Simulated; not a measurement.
`C[CH2][Zn][CH3]` + NH₃ → `C[CH2][Zn][NH2]` + CH₄  (ligand exchange at a Zn–C bond)

Isolated molecules relaxed with PBE0-D4/def2-TZVP; ΔE leaves out vibrations. CBS: MP2 limit from def2 TZ/QZ plus the TZ coupled-cluster correction, frozen cores. This one scheme is used for every species. Functionals use def2-TZVPP. Scalar relativity is left out up to krypton. Each species was taken in one conformer, which may not be the lowest.

`C[CH2][Zn][CH3]`:

Cartesian coordinates in Å:
```
C 0.387 -1.106 1.756
C 1.035 -0.706 0.430
Zn -0.063 0.417 -0.735
C -1.157 1.533 -1.892
H -0.537 -1.671 1.606
H 1.049 -1.734 2.363
H 0.130 -0.235 2.365
H 1.976 -0.176 0.620
H 1.315 -1.603 -0.134
H -1.605 2.360 -1.334
H -1.969 0.956 -2.343
H -0.562 1.962 -2.703
```

NH₃:

```xyz
4

N     0.125   -0.027   -0.251
H     0.473    0.776    0.258
H    -0.877    0.090   -0.342
H     0.278   -0.839    0.334
```

`C[CH2][Zn][NH2]`:

Cartesian coordinates in Å:
```
C -1.058 0.814 -1.241
C -0.248 1.050 0.033
Zn 0.648 -0.512 0.755
N 1.533 -1.909 1.522
H -1.852 0.078 -1.089
H -1.536 1.734 -1.593
H -0.435 0.444 -2.059
H -0.893 1.454 0.820
H 0.515 1.817 -0.142
H 2.323 -2.316 1.044
H 1.003 -2.654 1.950
```

CH₄:

Cartesian coordinates in Å:
```
C 0.000 0.000 0.000
H 1.034 -0.275 0.207
H -0.067 1.077 -0.148
H -0.629 -0.291 0.841
H -0.338 -0.512 -0.900
```

```tsv
level	ΔE (eV)
BLYP	-0.45
r2SCAN0	-0.42
MP2/def2-SVP	-0.35
CCSD/CBS(def2)	-0.43
```

What does CCSD(T)/CBS give? (Best estimate.)

The program gave: -0.42 eV. The listed levels differ from it by -0.03, 0.00, 0.07, -0.01 eV.

Largest T1 diagnostic among the species: 0.014.

At CCSD(T), def2-SVP lies +0.08 eV from the extrapolated value and def2-TZVPP +0.01 eV. In def2-TZVPP, CCSD(T) changes the Hartree–Fock value by +0.06 eV (the triples alone add +0.01 eV) and MP2 changes it by +0.04 eV.

CCSD(T)/CBS has its own doubt, a few kJ/mol, so smaller differences from it don't rank the levels.

Wall-clock times of runs on species here (4 to 12 atoms): CCSD(T)/def2-SVP single point (2 runs), 0.2 to 0.51 s each on 2 threads; CCSD(T)/def2-TZVPP single point (2 runs), 0.55 to 1.6 s each on 2 threads; PBE0-D4/def2-TZVP relaxation (4 runs), 0.85 to 53 s each on 2 to 4 threads, plus one NVIDIA H100 GPU for one of the runs; PBE0-D4/def2-TZVP vibrational analysis (4 runs), 1.7 s to 2.7 min each on 2 to 4 threads, plus one NVIDIA H100 GPU for one of the runs. They ran on AMD EPYC 7R13 or Arm Neoverse V1 (where recorded). Some hosts and some GPUs were shared with other jobs. The program was a development build.
